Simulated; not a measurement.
Polarisability of neutral nitrogen, [He] 2s2 2p3, at imaginary frequency. All-electron calculation, scalar-relativistic Kohn-Sham, LB94 model potential, spin-polarised, spherical densities, finite nucleus; open shells are filled with parallel spins first; Fermi nuclear charge, rms radius 2.5582 fm. Program: a radial shooting solver on a logarithmic mesh with Libxc functionals. Response by self-consistent Sternheimer equations with the Hartree and adiabatic LDA kernel, the relativistic mass of each level held fixed and spin-orbit coupling left out.

w (hartree)  alpha1(iw) (bohr^3)
0.00266                    7.369
0.0143                     7.363
0.0360                     7.332
0.0697                     7.235
0.118                      7.002
0.186                      6.543
0.280                      5.789
0.413                      4.758
0.605                      3.576
0.892                      2.426
1.35                       1.459
2.12                      0.7546
3.59                      0.3185
6.94                     0.09923
17.5                     0.01836

Static values: alpha1 = 7.369 bohr^3 (1.092 angstrom^3; uncoupled 9.350). C6 = 24.33, triple-dipole C9 = 127.8 atomic units. One-pole (London) frequency 4 C6 / (3 alpha1^2) = 0.597 hartree, against 0.510 for minus the highest occupied eigenvalue. Recommended static value: 7.4 bohr^3 (Schwerdtfeger and Nagle, 2023 table).

Timing: the calculation behind this took 0.43 s of wall time on one thread (processor not recorded).
